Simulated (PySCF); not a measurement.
dithiopyranylidene (C₁₀H₈S₂), SMILES C1=CC(=C2C=CSC=C2)C=CS1.

Geometry: B3LYP-D3(BJ)/def2-SVP.

Two levels are set side by side: PBE/def2-SVP (PySCF) and HF/def2-SVP (PySCF). Same geometry, gas phase. Differences are taken from unrounded values.

```json
[
 {"quantity": "orbital gap (eV)", "HF": "7.94"},
 {"quantity": "highest occupied level (eV)", "HF": "-6.15"},
 {"quantity": "lowest empty level (eV)", "HF": "1.79"},
 {"quantity": "mean polarisability (bohr³)", "HF": "172.9"}
]
```

**Question.** What does PBE give, and how far is it from HF? (Estimate from the structure and the level; the computed values follow.)

**Answer.** 
| quantity | PBE | PBE minus HF |
|---|---|---|
| orbital gap (eV) | 1.92 | -6.02 |
| highest occupied level (eV) | -3.82 | 2.33 |
| lowest empty level (eV) | -1.90 | -3.69 |
| mean polarisability (bohr³) | 176.0 | 3.1 |

Without exact exchange PBE keeps part of each electron's self-repulsion, which lifts occupied levels and narrows the gap. Differences between two approximate levels are no errors against the true value.

Rough cost on one machine, each run with all the roots and properties that it gave: HF against PBE about 1/3.
